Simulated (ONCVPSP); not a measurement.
## Pseudopotential generation for W: ONCV, BLYP, scalar-relativistic.

The input file (ONCVPSP 4.0.1):

```
# ATOM AND REFERENCE CONFIGURATION
# atsym  z   nc   nv     iexc    psfile
  W 74.00   10    4  -106131      upf
#
#   n    l    f
    1    0    2.00
    2    0    2.00
    2    1    6.00
    3    0    2.00
    3    1    6.00
    3    2   10.00
    4    0    2.00
    4    1    6.00
    4    2   10.00
    4    3   14.00
    5    0    2.00
    5    1    6.00
    5    2    4.00
    6    0    2.00
#
# PSEUDOPOTENTIAL AND OPTIMIZATION
# lmax
    2
#
#   l,   rc,      ep,       ncon, nbas, qcut
    0    1.60    0.00    4    8    6.50
    1    1.40    0.00    4    8    6.80
    2    2.60    0.00    4    9    5.40
#
# LOCAL POTENTIAL
# lloc, lpopt,  rc(5),   dvloc0
    4    5    1.15    0.00
#
# VANDERBILT-KLEINMAN-BYLANDER PROJECTORs
# l, nproj, debl
    0    2    2.90
    1    2    3.60
    2    2    3.10
#
# MODEL CORE CHARGE
# icmod, fcfact, rcfact
    3    2.00    1.50
#
# LOG DERIVATIVE ANALYSIS
# epsh1, epsh2, depsh
   -4.00    5.00    0.02
#
# OUTPUT GRID
# rlmax, drl
    6.00    0.01
#
# TEST CONFIGURATIONS
# ncnf
    4
# nvcnf
#   n    l    f
    4
    5    0    2.00
    5    1    6.00
    5    2    4.00
    6    0    1.00
#
    4
    5    0    2.00
    5    1    6.00
    5    2    4.00
    6    0    0.00
#
    4
    5    0    2.00
    5    1    6.00
    5    2    3.00
    6    0    0.00
#
    5
    5    0    2.00
    5    1    6.00
    5    2    4.00
    6    0    0.00
    6    1    2.00
#
```

Command:

```bash
oncvpsp.x < W.dat > W.out
```

The program printed (shortened: citation, most of the input echo, consistency checks and plot data are left out):

```
ONCVPSP  (Optimized Norm-Conservinng Vanderbilt PSeudopotential)
scalar-relativistic version 4.0.1

#   n    l    f        energy (Ha)
    1    0    2.00    -2.5542744E+03
    2    0    2.00    -4.4085707E+02
    2    1    6.00    -3.8552591E+02
    3    0    2.00    -1.0151896E+02
    3    1    6.00    -8.5137667E+01
    3    2   10.00    -6.6304492E+01
    4    0    2.00    -2.0929099E+01
    4    1    6.00    -1.5556577E+01
    4    2   10.00    -8.7511403E+00
    4    3   14.00    -1.2117052E+00
    5    0    2.00    -2.9001385E+00
    5    1    6.00    -1.5810733E+00
    5    2    4.00    -1.5938665E-01
    6    0    2.00    -2.0568226E-01

Reference configufation results
  iterations    32
  all-electron total energy (Ha)   -1.61434629D+04

Begin loop to  construct optimized pseudo wave functions
and semi-local pseudopoentials for all angular momenta

Calculating optimized projector #   1

 for l=   0

    Fraction of norm inside rc  0.923522
    Optimizing pswf for qcut=   6.51 a_B^-1,  ecut=  21.17 Ha
    Residual kinetic energy error=  1.53D-04 Ha

    Energy error per electron        Cutoff
         Ha          eV             Ha
         0.01000     0.27211       14.04
         0.00100     0.02721       18.11
         0.00010     0.00272       26.27
         0.00001     0.00027       68.62

Calculating optimized projector #   2

 for l=   0

    Fraction of norm inside rc  0.050144
    Optimizing pswf for qcut=   6.51 a_B^-1,  ecut=  21.17 Ha
    Residual kinetic energy error=  8.96D-05 Ha

    Energy error per electron        Cutoff
         Ha          eV             Ha
         0.01000     0.27211       11.13
         0.00100     0.02721       16.87
         0.00010     0.00272       20.97
         0.00001     0.00027       49.58

   Wellstate for l =  1  n =  7
     eigenvalue =   2.0189
     asymptotic potential =   2.5189
     half-point radius =  3.3102

Calculating optimized projector #   1

 for l=   1

    Fraction of norm inside rc  0.682653
    Optimizing pswf for qcut=   6.80 a_B^-1,  ecut=  23.09 Ha
    Residual kinetic energy error=  1.26D-03 Ha

    Energy error per electron        Cutoff
         Ha          eV             Ha
         0.01000     0.27211       15.81
         0.00100     0.02721       24.33
         0.00010     0.00272       94.96
         0.00001     0.00027      112.07

Calculating optimized projector #   2

 for l=   1

    Fraction of norm inside rc  0.060568
    Optimizing pswf for qcut=   6.80 a_B^-1,  ecut=  23.09 Ha
    Residual kinetic energy error=  1.14D-03 Ha

    Energy error per electron        Cutoff
         Ha          eV             Ha
         0.01000     0.27211       10.12
         0.00100     0.02721       23.53
         0.00010     0.00272       49.80
         0.00001     0.00027      111.38

   Wellstate for l =  2  n =  8
     eigenvalue =   2.9406
     asymptotic potential =   3.4406
     half-point radius =  4.5612

Calculating optimized projector #   1

 for l=   2

    Fraction of norm inside rc  0.764805
    Optimizing pswf for qcut=   5.41 a_B^-1,  ecut=  14.62 Ha
    Residual kinetic energy error=  5.97D-06 Ha

    Energy error per electron        Cutoff
         Ha          eV             Ha
         0.01000     0.27211        8.61
         0.00100     0.02721       10.87
         0.00010     0.00272       12.76
         0.00001     0.00027       14.52

Calculating optimized projector #   2

 for l=   2

    Fraction of norm inside rc  0.194883
    Optimizing pswf for qcut=   5.41 a_B^-1,  ecut=  14.62 Ha
    Residual kinetic energy error=  2.11D-04 Ha

    Energy error per electron        Cutoff
         Ha          eV             Ha
         0.01000     0.27211       10.91
         0.00100     0.02721       13.33
         0.00010     0.00272       17.43
         0.00001     0.00027       52.03

Construct Vanderbilt / Kleinmman-Bylander projectors

B matrix Hermiticity error, ll=   0
   1   2    3.6287E-04

  Orthonormal projector coefficients  1.3880E+01  2.1761E+00

B matrix Hermiticity error, ll=   1
   1   2   -5.4160E-04

  Orthonormal projector coefficients  1.1761E+01  2.2633E+00

B matrix Hermiticity error, ll=   2
   1   2    1.9248E-04

  Orthonormal projector coefficients  5.0576E+00 -1.0240E+00

Model core correction analysis
  based on d2Exc/dn_idn_j

d2excae - all-electron derivatives

   -2.666093D-02   -2.341068D-02   -1.031963D-02   -1.821343D-03
   -2.341067D-02   -2.348222D-02   -1.362237D-02   -2.944119D-03
   -1.031962D-02   -1.362237D-02   -1.633384D-02   -1.178916D-02
   -1.821288D-03   -2.943920D-03   -1.178809D-02   -2.029728D-02

d2excps - pseudofunction derivatives with no core correction

   -4.831378D-02   -3.402890D-02   -1.180031D-02   -3.756374D-03
   -3.403086D-02   -3.147490D-02   -1.575783D-02   -3.692820D-03
   -1.180046D-02   -1.575797D-02   -1.824273D-02   -1.209066D-02
   -3.756922D-03   -3.692643D-03   -1.208960D-02   -2.060761D-02

rms 2nd derivative error    7.001360E-03

rmatch, rhocmatch    0.9527    9.7226

Teter function model core charge with specified parameters

d2excps - pseudofunction derivatives with core correction

   -3.232072D-02   -2.647895D-02   -1.046752D-02   -2.413648D-03
   -2.647902D-02   -2.624570D-02   -1.428442D-02   -3.201864D-03
   -1.046752D-02   -1.428445D-02   -1.739101D-02   -1.198174D-02
   -2.413631D-03   -3.201669D-03   -1.198066D-02   -2.042172D-02

rms 2nd derivative error    1.959931E-03

Pseudoatom total energy  -68.199397

Diagnostic tests using Vanderbilt-Kleinman-Bylander pseudopotentials
  1 or more projectors used as specified by nproj input data

   l    rcore       rmatch      e in        delta e   norm test  slope test

   0   1.6030992   1.6517728  -2.9001385   0.0000006   1.0002030   1.0001985
   0   1.6030992   1.6517728  -0.2056823   0.0000054   1.0000542   1.0000466

   1   1.4054158   1.4480872  -1.5810733  -0.0000160   1.0001520   1.0001780
   1   1.4054158   1.4480872   2.0189267   0.0000339   1.0005740   1.0005740

   2   2.6025365   2.6815552  -0.1593866  -0.0000008   1.0000365   1.0000396
   2   2.6025365   2.6815552   2.9406134   0.0000051   1.0000805   1.0000805

 Testing for bound ghosts
   n   l    E NL Schr. Eq   E Basis Diag.   E Cutoff

   1   0       -2.900138       -2.900137    102.79
   2   0       -0.205677       -0.134509    102.79

   2   1       -1.581089       -1.580853    153.19

   3   2       -0.159387       -0.158974     65.49

 Testing for highly-localized positive-energy ghosts
       l    <radius>/rc     E Basis Diag.   E Cutoff

       0        0.384048        4.063695    102.79  WARNING - GHOST(+)

Test configuration 0

   n   l     f        eae           eps        diff
   1   0  2.0000-2554.27444899
   2   0  2.0000 -440.85707288
   2   1  6.0000 -385.52590828
   3   0  2.0000 -101.51895542
   3   1  6.0000  -85.13766681
   3   2 10.0000  -66.30449227
   4   0  2.0000  -20.92909915
   4   1  6.0000  -15.55657729
   4   2 10.0000   -8.75114026
   4   3 14.0000   -1.21170524
   5   0  2.0000   -2.90013849   -2.90013787    6.23D-07
   5   1  6.0000   -1.58107332   -1.58108936   -1.60D-05
   5   2  4.0000   -0.15938665   -0.15938746   -8.19D-07
   6   0  2.0000   -0.20568226   -0.20567686    5.40D-06

    Total energies and differences
      AE_ref= -1.61434629D+04  AE_tst= -1.61434629D+04  dif=  0.00D+00
      PS_ref= -6.81993971D+01  PS_tst= -6.81993971D+01  dif= -4.83D-13
      PSP excitation error=  4.83D-13

Test configuration 1

   n   l     f        eae           eps        diff
   1   0  2.0000-2554.55320430
   2   0  2.0000 -441.13391154
   2   1  6.0000 -385.80280891
   3   0  2.0000 -101.79594010
   3   1  6.0000  -85.41465481
   3   2 10.0000  -66.58135748
   4   0  2.0000  -21.20619068
   4   1  6.0000  -15.83364096
   4   2 10.0000   -9.02809878
   4   3 14.0000   -1.48857119
   5   0  2.0000   -3.17697831   -3.17859277   -1.61D-03
   5   1  6.0000   -1.85838763   -1.85916983   -7.82D-04
   5   2  4.0000   -0.42723362   -0.42737209   -1.38D-04
   6   0  1.0000   -0.44737321   -0.44734933    2.39D-05

    Total energies and differences
      AE_ref= -1.61434629D+04  AE_tst= -1.61431390D+04  dif=  3.24D-01
      PS_ref= -6.81993971D+01  PS_tst= -6.78753376D+01  dif=  3.24D-01
      PSP excitation error= -9.85D-05

Test configuration 2

   n   l     f        eae           eps        diff
   1   0  2.0000-2554.87464694
   2   0  2.0000 -441.45278487
   2   1  6.0000 -386.12177878
   3   0  2.0000 -102.11462056
   3   1  6.0000  -85.73334215
   3   2 10.0000  -66.89993659
   4   0  2.0000  -21.52494606
   4   1  6.0000  -16.15237017
   4   2 10.0000   -9.34669672
   4   3 14.0000   -1.80688617
   5   0  2.0000   -3.49445678   -3.49866732   -4.21D-03
   5   1  6.0000   -2.17525429   -2.17739272   -2.14D-03
   5   2  4.0000   -0.72926913   -0.72966366   -3.95D-04

    Total energies and differences
      AE_ref= -1.61434629D+04  AE_tst= -1.61425601D+04  dif=  9.03D-01
      PS_ref= -6.81993971D+01  PS_tst= -6.72963198D+01  dif=  9.03D-01
      PSP excitation error= -3.05D-04

Test configuration 3

   n   l     f        eae           eps        diff
   1   0  2.0000-2555.35232372
   2   0  2.0000 -441.93218573
   2   1  6.0000 -386.60121642
   3   0  2.0000 -102.59107247
   3   1  6.0000  -86.20980905
   3   2 10.0000  -67.37692255
   4   0  2.0000  -22.00091374
   4   1  6.0000  -16.62845859
   4   2 10.0000   -9.82296007
   4   3 14.0000   -2.28204328
   5   0  2.0000   -3.96362712   -3.96831939   -4.69D-03
   5   1  6.0000   -2.63438461   -2.63703281   -2.65D-03
   5   2  3.0000   -1.14168852   -1.14117050    5.18D-04

    Total energies and differences
      AE_ref= -1.61434629D+04  AE_tst= -1.61416288D+04  dif=  1.83D+00
      PS_ref= -6.81993971D+01  PS_tst= -6.63648028D+01  dif=  1.83D+00
      PSP excitation error= -4.94D-04

Test configuration 4

   n   l     f        eae           eps        diff
   1   0  2.0000-2554.38745832
   2   0  2.0000 -440.96825592
   2   1  6.0000 -385.63705234
   3   0  2.0000 -101.63056732
   3   1  6.0000  -85.24926734
   3   2 10.0000  -66.41596838
   4   0  2.0000  -21.04098512
   4   1  6.0000  -15.66842482
   4   2 10.0000   -8.86285859
   4   3 14.0000   -1.32329989
   5   0  2.0000   -3.01171585   -3.01421929   -2.50D-03
   5   1  6.0000   -1.69250791   -1.69370309   -1.20D-03
   5   2  4.0000   -0.25777156   -0.25788075   -1.09D-04
   6   1  2.0000   -0.09539895   -0.09539765    1.30D-06

    Total energies and differences
      AE_ref= -1.61434629D+04  AE_tst= -1.61431216D+04  dif=  3.41D-01
      PS_ref= -6.81993971D+01  PS_tst= -6.78579865D+01  dif=  3.41D-01
      PSP excitation error= -1.33D-04
```

The run took about 4.7 s on one core of a shared server CPU.
